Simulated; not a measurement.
Minus the highest occupied eigenvalue as an estimate of the ionisation energy, Es to Es19+. The LB94 potential has the -1/r tail that LDA and GGA lack but no energy functional. Calculated with a radial shooting solver on a logarithmic mesh with Libxc functionals: Dirac Kohn-Sham, LB94 model potential, spin-unpolarised, spherical densities, finite nucleus; open shells fill j = l - 1/2 first; Fermi nuclear charge, rms radius 5.85 fm (estimated from 0.836 A^(1/3) + 0.57 fm).

species  configuration   HOMO  -e(HOMO) (eV)  <r> (bohr)  IE, NIST (eV)       kind
Es       [Rn] 5f11 7s2  7s1/2          7.494        3.60          6.368       exp.
Es+      [Rn] 5f11 7s1  7s1/2         14.087        3.29           12.2  semi-emp.
Es2+         [Rn] 5f11  5f7/2         25.455        1.16           22.7  semi-emp.
Es3+         [Rn] 5f10  5f7/2         40.699        1.11           38.8  semi-emp.
Es4+          [Rn] 5f9  5f7/2         57.361        1.06             54     theory
Es5+          [Rn] 5f8  5f7/2         75.238        1.03             71     theory
Es6+          [Rn] 5f7  5f7/2         94.194       0.998             97     theory
Es7+          [Rn] 5f6  5f5/2         116.54       0.954            113     theory
Es8+          [Rn] 5f5  6p3/2         135.91        1.43            137     theory
Es9+          [Rn] 5f4  6p3/2         153.71        1.39            157     theory
Es10+     [Hg] 5f7 6p2  5f7/2         163.74       0.956            180     theory
Es11+     [Hg] 5f6 6p2  5f5/2         188.66       0.920            206     theory
Es12+     [Hg] 5f5 6p2  5f5/2         212.03       0.900            231     theory
Es13+     [Hg] 5f4 6p2  5f5/2         236.15       0.882            252     theory
Es14+     [Hg] 5f4 6p1  5f5/2         257.75       0.873            270     theory
Es15+         [Hg] 5f4  5f5/2         279.84       0.865            294     theory
Es16+         [Hg] 5f3  5f5/2         305.71       0.849            317     theory
Es17+         [Hg] 5f2  5f5/2         332.25       0.834            342     theory
Es18+         [Hg] 5f1  5f5/2         359.44       0.820            367     theory
Es19+             [Hg]  6s1/2         410.75        1.04            398     theory

Reference values: NIST Atomic Spectra Database (exp. = measured, semi-emp. = semi-empirical, theory = theoretical value adopted there). Spin polarisation and multiplet splitting are left out.

Beside tabulated values, note that spin-unpolarised runs miss the spin-polarisation part of the exchange energy of open shells.

Time and hardware: 20 timed runs behind this took 0.21 to 5.5 s of wall time each (median 0.25 s), on one thread (processor not recorded).
